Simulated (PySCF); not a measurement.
Work out the structure from these simulated measurements.

Formula: C6H7N.

| Quantity | Value |
| --- | --- |
| NMR, other nuclei | isotropic shieldings of nuclei other than C and H, by class: -89 (1 N) ppm [GIAO PBE0/pcSseg-1] |
| 1H NMR | chemical shifts (computed TMS as zero) by class: 8.82 (1 H), 7.86 (1 H), 7.38 (1 H), 7.20 (1 H), 2.77 (3 H) ppm [GIAO PBE0/pcSseg-1] |
| 13C NMR | chemical shifts (computed TMS as zero) by class: 164.2 (1 C), 155.2 (1 C), 141.6 (1 C), 127.6 (1 C), 125.4 (1 C), 27.6 (1 C) ppm [GIAO PBE0/pcSseg-1] |
| Dipole | 1.94 D [PBE0/pcSseg-1] |
| Rotational structure | rotational constants A, B, C: 5.782, 2.672, 1.848 GHz [GFN2-xTB] |

The electronic properties come from PySCF, for the isolated species, density fitting. Levels stand in brackets. Geometry: GFN2-xTB; no solvent, vibrations or thermal averaging. Each NMR value is the plain mean over a class of atoms that symmetry, rotation or inversion makes alike.

Q: Propose a structure and show how it fits.

A: Numbering: `[CH3:1][c:2]1[cH:3][cH:4][cH:5][cH:6][n:7]1`. Its formula, C6H7N, gives 4 degrees of unsaturation: 1 ring and 3 π bonds in the structure found (Kekulé form). 6 carbons fall into 6 classes; from least to most shielded: substituted aromatic carbon [C2] (164.2 ppm), aromatic CH next to a ring nitrogen [C6] (155.2 ppm), aromatic CH carbon [C4] (141.6 ppm), aromatic CH carbon [C3] (127.6 ppm), aromatic CH carbon [C5] (125.4 ppm), benzylic-type carbon [C1] (27.6 ppm). Hydrogen classes from least to most shielded: 1 H on an aromatic CH next to a ring nitrogen, C6 (8.82 ppm), 1 H on an aromatic CH carbon, C4 (7.86 ppm), 1 H on an aromatic CH carbon, C3 (7.38 ppm), 1 H on an aromatic CH carbon, C5 (7.20 ppm), 3 H on a benzylic-type carbon, C1 (2.77 ppm). The other shieldings belong to: -89 ppm, pyridine-type nitrogen [N7]. The optimised geometry has point group Cs and is an asymmetric top. Structure: `Cc1ccccn1`. Computed isomers that give other values at the same levels: `N#CC[C@]12C[C@H]1C2` (rotational constant A: 6.698 GHz; this holds for the one conformer computed); `C#CCCCC#N` (rotational constant A: 5.081 GHz; this holds for the one conformer computed); `N#CCC=C1CC1` (13C chemical shifts (computed TMS as zero) by class: 135.6 (1 C), 121.9 (1 C), 117.4 (1 C), 22.7 (1 C), 6.3 (1 C), 4.4 (1 C) ppm). The assignments are read from this structure; whether some other isomer fits the data as well wasn't checked.

Run times: 4 timed runs behind this (inputs of 14 atoms) took 13 to 31 s of wall time each, on one thread of Intel Xeon Platinum 8259CL (where recorded). Some hosts were shared with other jobs, which can slow a run.
